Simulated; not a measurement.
A geometry relaxed with B3LYP-D3(BJ)/def2-TZVP, charge 1, multiplicity 3:

```xyz
5

O      1.5123    -0.1743     0.0820
Si    -0.1719     0.0205    -0.0094
H     -0.2630     1.4358    -0.5020
H     -0.5213    -1.0596    -0.9925
H     -0.5561    -0.2223     1.4218
```

### Question
Write the SMILES and the bond lengths and angles.

### Answer
`[O+][SiH3]`
Bonds (Å): O1–Si2 1.698, Si2–H3 1.501, Si2–H4 1.502, Si2–H5 1.502. Angles (°): O1–Si2–H3 100.7, O1–Si2–H4 100.6, O1–Si2–H5 100.6, H3–Si2–H4 116.7, H3–Si2–H5 116.7, H4–Si2–H5 116.6.
